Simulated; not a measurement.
The numbers below are computed, except where a source is named.
Question: Spin polarisation of the 4f6 shell in the europium ion Eu3+. Start: [Xe] 4f(up 3, down 3); electrons of 4f are moved from spin down to spin up, other shells keep equal spins. Level of theory: non-relativistic Kohn-Sham, BLYP, spin-polarised, spherical densities, point nucleus (a radial shooting solver on a logarithmic mesh with Libxc functionals). Estimate the energy gained and the exchange splitting at a moment of 6 Bohr magnetons.

Answer: At moment 6 the spin-polarisation energy is -7.060 eV and the 4f exchange splitting 4.682 eV, that is 0.780 eV per Bohr magneton; E = -I m^2/4 would give I = 0.784 eV.

Cost: two timed runs behind this took 0.28 s of wall time each, on one thread (processor not recorded).
